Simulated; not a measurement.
The gradient vanishes at this geometry of Ga(Me)2.

```xyz
9

Ga     0.6651    -0.0956     0.7910
C      1.3349     0.1847    -1.0939
H      1.9244     1.1114    -1.1455
H      0.4923     0.2485    -1.7984
H      1.9930    -0.6461    -1.3854
C     -1.3217    -0.1896     1.1308
H     -1.5715    -0.3293     2.1886
H     -1.7346    -1.0268     0.5457
H     -1.7819     0.7429     0.7672
```
Charge 0, spin multiplicity 2.

Task: Minimum or saddle, according to PBE/def2-TZVP, unrestricted?

Result: First-order saddle, 48i cm⁻¹. Harmonic wavenumbers (cm⁻¹): 48i, 55, 142, 469, 517, 554, 607, 618, 731, 1122, 1139, 1384, 1386, 1398, 1401, 2958, 2963, 3037, 3056, 3058, 3083. The lowest imaginary mode moves mainly H3, H5, H4. Stepping along it and relaxing lowers the energy by 0.11 kcal/mol: the bonds are kept (that point against this one: another conformation, C–Ga–C–H torsions 58/59/179/180° against 1/58/59/120/122/179°), and the relaxed structure is a minimum. At the final point <S²> = 0.75.
